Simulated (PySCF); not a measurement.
# UHF on Db⁶³⁺ (dubnium, charge +63)

Configuration: [Kr] 4d6, high-spin 5D determinant. Calculation: PySCF 2.14, in an uncontracted even-tempered set (18 s from 10 bohr⁻², ratio 2.5; 14 p from 14 bohr⁻², ratio 2.5; 8 d from 14 bohr⁻², ratio 2.5; 4 f from 59 bohr⁻², ratio 2.7; 3 g from 89 bohr⁻², ratio 2.7); the spin-free X2C one-electron Hamiltonian (Gaussian nucleus).

```
Total energy                                                  : -36260.244566 hartree
One-electron energy                                           : -42369.5362 hartree
Hartree (Coulomb) energy                                      : 6574.7250 hartree
Exchange energy                                               : -465.4334 hartree
⟨S²⟩                                                          : 6.0001
⟨L²⟩                                                          : 6.001
Sum of ⟨r⟩                                                    : 6.105 bohr
Sum of ⟨r²⟩                                                   : 1.376 bohr²
Traceless quadrupole moment −½Σ⟨3z² − r²⟩ along its main axis : 0.0220 e·bohr²
```

| shell | electrons | mean orbital energy (eV) | spread (eV) | rms radius, mean of both spins (bohr) |
| --- | --- | --- | --- | --- |
| 1s α | 1 | -165565.3 | 0 | 0.0122 |
| 1s β | 1 | -165565.0 | 0 | 0.0122 |
| 2s α | 1 | -35826.0 | 0 | 0.0499 |
| 2s β | 1 | -35812.2 | 0 | 0.0499 |
| 2p α | 3 | -29225.4 | 3.892 | 0.0491 |
| 2p β | 3 | -29209.6 | 0.871 | 0.0491 |
| 3s α | 1 | -12135.5 | 0 | 0.127 |
| 3s β | 1 | -12128.9 | 0 | 0.127 |
| 3p α | 3 | -10314.8 | 6.051 | 0.134 |
| 3p β | 3 | -10307.0 | 3.964 | 0.134 |
| 3d α | 5 | -8937.0 | 7.172 | 0.124 |
| 3d β | 5 | -8921.1 | 10.251 | 0.124 |
| 4s α | 1 | -5605.1 | 0 | 0.257 |
| 4s β | 1 | -5566.9 | 0 | 0.257 |
| 4p α | 3 | -4937.6 | 7.961 | 0.278 |
| 4p β | 3 | -4893.5 | 5.280 | 0.278 |
| 4d α | 5 | -4385.5 | 9.868 | 0.279 |
| 4d β | 1 | -4362.9 | 0 | 0.279 |

Spin-orbit coupling is strong in this species (close to jj coupling), so the high-spin LS determinant is a model state, not a physical level.

Densities and radii are taken from the X2C orbitals without a picture-change correction, which distorts them close to the nucleus.

Spin-orbit constants ζ (cm⁻¹) from the X2C one-electron operator on these orbitals: bare nucleus, nucleus screened by l(l+1)(2l+1)/3 electrons, and screened by the Breit-Pauli mean field of the electrons.

| shell | bare | screened nucleus | mean field |
| --- | --- | --- | --- |
| 2p | 33820000 | 33180000 | 33030000 |
| 3p | 8410000 | 8250000 | 8221000 |
| 3d | 1206000 | 1091000 | 1068000 |
| 4p | 2820000 | 2766000 | 2757000 |
| 4d | 400800 | 362700 | 356300 |

To first order the Landé constant is A = -89060 cm⁻¹, so the lowest level has J = 4 and lies 44.2 eV below the centre of the term. This holds in LS coupling only, and this species is close to jj coupling.
